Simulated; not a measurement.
All-electron atom: Cs37+ in [Ne] 3s1 3p6 4p1 (not the ground configuration). Method: non-relativistic Kohn-Sham, r2SCAN, spin-unpolarised, spherical densities, point nucleus; meta-GGA in the generalised Kohn-Sham scheme; relativity is left out, which matters for an element this heavy; computed with a radial shooting solver on a logarithmic mesh with Libxc functionals.

Radial electron density D(r) = 4 pi r^2 rho(r):

| r (bohr) | D(r) (e/bohr) |
|---|---|
| 0.002365 | 6.313 |
| 0.003006 | 9.509 |
| 0.003821 | 14.05 |
| 0.004858 | 20.27 |
| 0.006127 | 28.06 |
| 0.007788 | 37.84 |
| 0.009901 | 48.64 |
| 0.01259 | 58.94 |
| 0.016 | 66.54 |
| 0.02034 | 69.40 |
| 0.02565 | 67.40 |
| 0.03261 | 63.36 |
| 0.04146 | 63.09 |
| 0.0527 | 70.64 |
| 0.067 | 81.78 |
| 0.08449 | 83.87 |
| 0.1074 | 68.25 |
| 0.1365 | 43.99 |
| 0.1736 | 31.92 |
| 0.2207 | 34.53 |
| 0.2783 | 32.31 |
| 0.3538 | 18.69 |
| 0.4497 | 7.510 |
| 0.5717 | 3.377 |
| 0.7268 | 1.229 |
| 0.9166 | 0.2061 |
| 1.165 | 0.01037 |
| 1.481 | 0.0001251 |

D(r) has 3 maxima, at r = 0.0205, 0.0780, 0.239 bohr, and minima at 0.0374, 0.181 bohr, inside which lie 1.99, 10.51 electrons.

The run behind this took 0.05 s (wall time) on one thread (processor not recorded).
